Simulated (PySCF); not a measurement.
The gradient vanishes at this geometry of Mg2F4 (point group D2d).

```xyz
6

Mg     0.0000     0.0000    -1.3780
Mg     0.0000     0.0000     1.3780
F      1.7014     0.0000    -0.8974
F     -1.7014     0.0000    -0.8974
F      0.0000     1.7014     0.8974
F      0.0000    -1.7014     0.8974
```
Charge 0, spin multiplicity 1.

Question: Minimum or saddle, according to PBE0-D3(BJ)/def2-SVP, restricted, density fitting (PySCF 2.14.0)?

Answer: Saddle of order 3, 173i, 173i, 148i cm⁻¹. Modes (cm⁻¹): 173i, 173i, 148i, 56, 155, 193 (the lowest ones). The lowest imaginary mode moves mainly Mg2, F3, F4. Stepping along it and relaxing lowers the energy by 270.3 kJ/mol: the atoms rearrange to a network that is planar, 6 bonds (2 F with 1 neighbour, 2 F with 2 neighbours, 2 Mg with 3 neighbours), and the point group is then D2h (minimum). Grid noise in these wavenumbers is a few cm⁻¹.
